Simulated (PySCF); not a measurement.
The vertical singlet excitations below were computed for one of the candidates. Computed with PySCF 2.14.0, density-fitted response routines, TDDFT CAM-B3LYP/def2-SVPD, vertical, gas phase, core orbitals frozen in the response. Geometries: GFN2-xTB, one conformer each.

| state | ν̃ (cm⁻¹) | f | main configurations (H = HOMO, L = LUMO) |
| --- | --- | --- | --- |
| S1 | 48650 | 0.0050 | H→L (40%), H-1→L (18%), H→L+1 (12%) |
| S2 | 49540 | 0.0087 | H-1→L (45%), H→L+1 (27%), H→L+2 (9%) |
| S3 | 51770 | 0.043 | H-1→L+1 (38%), H→L+1 (18%), H→L (11%) |
| S4 | 53090 | 0.024 | H→L+2 (50%), H→L+1 (14%), H-1→L+1 (10%) |
| S5 | 55200 | 0.017 | H-1→L+2 (17%), H→L (16%), H-1→L+1 (14%) |
| S6 | 56820 | 0.031 | H-1→L+2 (44%), H-1→L+5 (13%), H→L (10%) |
| S7 | 57990 | 0.0059 | H→L+3 (49%), H→L+2 (9%) |
| S8 | 59640 | 0.0081 | H→L+4 (57%), H→L+8 (12%), H→L+5 (10%) |

Triplets computed (Tamm–Dancoff): 5.67, 5.86, 6.09 eV.

Question: Which structure fits?
A. `CC[SiH]1CSC1`
B. `N[Si@H](F)NCC[SiH3]`
C. `S(C)[Si@@H]([SiH3])[SiH2][SiH3]`
D. `C1CCN[Si@H]1S`

Answer: D. Its S1 lies at 6.03 eV; the nearest of the others has S1 at 6.70 eV. S1 is HOMO→LUMO (40%), HOMO-1→LUMO (18%), HOMO→LUMO+1 (12%). Löwdin shares by element: HOMO nitrogen 44%, sulfur 12%, silicon 10%, carbon 10% or more (atoms not listed hold the other 24%); LUMO sulfur 39%, hydrogen 19% or more, silicon 18% (atoms not listed hold the other 24%). At the same level the other candidates give, for their lowest levels:
- `N[Si@H](F)NCC[SiH3]`: 6.70 eV (f 0.014); 6.95 eV (f 0.026); 7.37 eV (f 0.031); 7.69 eV (f 0.008); 7.79 eV (f 0.025); T1 6.46 eV; HOMO -8.68, LUMO 1.12 eV
- `CS[Si@@H]([SiH3])[SiH2][SiH3]`: 4.71 eV (f 0.012); 5.12 eV (f 0.068); 5.78 eV (f 0.028); 6.15 eV (f 0.001); 6.29 eV (f 0.006); T1 4.37 eV; HOMO -7.84, LUMO 0.02 eV
- `CC[SiH]1CSC1`: 4.65 eV (f 0.000); 5.74 eV (f 0.024); 6.15 eV (f 0.004); 6.22 eV (f 0.008); 6.54 eV (f 0.035); T1 4.26 eV; HOMO -7.53, LUMO 0.68 eV

Without π bonds the low states are Rydberg-like; a valence basis with one diffuse set may place them up to an eV too high.

Run times: 4 timed runs behind this (TDDFT CAM-B3LYP/def2-SVPD; inputs of 15 to 18 atoms) needed 50 s to 2 min of wall time each, on one thread of various Arm Neoverse processors. The hosts were shared with other jobs, which can slow a run.
